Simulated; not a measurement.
Reactions of `CO[SiH](F)S[SiH2]F`.

Program: an electronic-structure code. Geometries: PBE0-D4/def2-TZVP. ΔE: electronic, gas phase. CCSD(T)/CBS is the MP2 limit (def2-TZVPP, def2-QZVPP) plus CCSD(T) − MP2 in def2-TZVPP, frozen cores. This one scheme is used for every species, atoms too. No spin–orbit coupling; open shells (•) take unrestricted orbitals. Spin–orbit coupling would lower the free atoms: a little for C, F, O, S, Si. Bonds to Ge are less sure, by a few kJ/mol each and by 10 to 20 or more in all where they break to atoms, as the def2 sets lack core-valence functions. Scalar relativity is left out up to krypton. Each species was taken in one conformer, which may not be the lowest.

Question: Order these by ΔE at CCSD(T)/CBS, lowest first. (An estimate is asked.)
A. `CO[SiH](F)S[SiH2]F` + `[AlH2][SH]` → `F[SiH2][S][AlH2]` + `CO[SiH](F)S`
B. `CO[SiH](F)S[SiH2]F` + H₂ → `CO[SiH2]S[SiH2]F` + H–F
C. `CO[SiH](F)S[SiH2]F` → `CO[SiH](F)S` + `F[SiH]`
D. `CO[SiH](F)S[SiH2]F` → C• + 2 F• + 6 H• + O• + S• + 2 Si•
E. `CO[SiH](F)S[SiH2]F` + `C#C[SiH2]N` → `C#C[SiH](F)OC` + `N[SiH2]S[SiH2]F`
F. `CO[SiH](F)S[SiH2]F` + HCl → `CO[SiH](F)S[SiH2]Cl` + H–F
G. `CO[SiH](F)S[SiH2]F` + `[BH2][GeH2][OH]` → `[BH2][GeH2][O][SiH2]F` + `CO[SiH](F)S`

Answer: G (-13.3 kcal/mol), E (-2.1 kcal/mol), A (+0.2 kcal/mol), F (+8.5 kcal/mol), B (+32.0 kcal/mol), C (+66.1 kcal/mol), D (+1180.8 kcal/mol).

Largest T1 diagnostic: 0.015, for `F[SiH]`.

Wall times of runs on species here (2 to 11 atoms): CCSD(T)/def2-QZVPP single point (5 runs), 0.15 to 59 s each on 2 threads; PBE0-D4/def2-TZVP vibrational analysis (10 runs), 0.15 s to 3.2 min each on 2 to 4 threads. They ran on various Arm Neoverse and Intel Xeon processors (where recorded). Some hosts were shared with other jobs. The program was a development build.
